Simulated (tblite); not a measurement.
C₇H₈ (charge -1 and doublet state).
Numbering: `[CH2:1]=[C:2]([CH3:3])[CH:4]=[C:5]=[C:6][CH2-:7]` (hydrogens: H8, H9 on C1; H10, H11, H12 on C3; H13 on C4; H14, H15 on C7)

Structure optimised with GFN2-xTB, isolated species. This method treats the open shell by occupation alone, without spin polarisation.

List the bond lengths, angles and torsions at this level.

```csv
bond,length (Å)
C1=C2,1.369
C2–C3,1.509
C2–C4,1.404
C4=C5,1.370
C5=C6,1.236
C6–C7,1.348
C1–H8,1.080
C1–H9,1.080
"C3–H10, C3–H11, C3–H12",1.092
C4–H13,1.089
C7–H14,1.082
C7–H15,1.083
```

Bonds in one row agree within 0.01 Å and their mean is given. A selection of angles:
```csv
angle,degrees
C2–C1–H8,121.5
C2–C1–H9,122.0
H8–C1–H9,116.4
C1–C2–C3,119.4
C1–C2–C4,123.9
C3–C2–C4,116.8
C2–C3–H10,111.3
C2–C3–H11,110.4
H10–C3–H11,108.8
H11–C3–H12,107.1
C2–C4–C5,124.9
C2–C4–H13,117.9
C5–C4–H13,117.2
C4–C5–C6,178.9
C5–C6–C7,180.0
C6–C7–H14,121.6
C6–C7–H15,121.5
H14–C7–H15,116.9
```

Dihedral angles: C1–C2–C4–C5 180° (antiperiplanar).

The 7 heavy atoms lie in one plane (0.002 Å rms). The 6 C–C bonds span 1.236 Å (C5=C6, drawn double in one of several resonance forms) to 1.509 Å (C2–C3, drawn single), a spread of 0.273 Å. C7 (carbon bonded to C and 2 H) is planar (angles 121.6°, 121.5° and 116.9°, sum 360.0°, 0.00 Å off the plane of its three neighbours). C1 (carbon bonded to C and 2 H) is planar (angles 122.0°, 121.5° and 116.4°, sum 360.0°, 0.00 Å off the plane of its three neighbours). Of the pairs four or more bonds apart, C5···H12 is among the closest relative to their van der Waals radii: 2.83 Å, 98 % of the sum of Bondi's values. C2 (carbon bonded to 3 C) is planar (angles 123.9°, 119.4° and 116.8°, sum 360.0°, 0.00 Å off the plane of its three neighbours). C4 (carbon bonded to 2 C and H) is planar (angles 124.9°, 117.9° and 117.2°, sum 360.0°, 0.00 Å off the plane of its three neighbours).

Point group: Cs (tolerance 0.08 Å). Its GFN2-xTB frequencies are all real (lowest 55 cm⁻¹). Whether the extra electron is bound in the gas phase wasn't checked; a finite basis holds it in any case. 2 starts were optimised and ended at 0.00 and 0.10 kcal/mol (GFN2-xTB); the lowest of these is shown.

One conformer stands for the species.

All values are computed, not measured.

Wall times with 15 atoms in the input: GFN2-xTB harmonic vibrations run, 0.44 s; GFN2-xTB geometry optimisation, 0.48 s. They ran on one thread of Arm Neoverse V1. Each time covers all that its run computed. The hosts were shared with other jobs, which can slow a run.
